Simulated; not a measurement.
Species: C2H6BN, SMILES `B=NCC` (charge 0, multiplicity 1), formula C2H6BN.

Problem. How many basis functions does frozen-core CCSD(T)/cc-pVTZ // B3LYP-D3(BJ)/def2-TZVP run with an electronic-structure code use, how many core orbitals are frozen, and how many electrons are correlated?

Solution. 204 basis functions and 4 frozen orbitals, which leaves 22 correlated electrons. Core time is of the order of minutes.
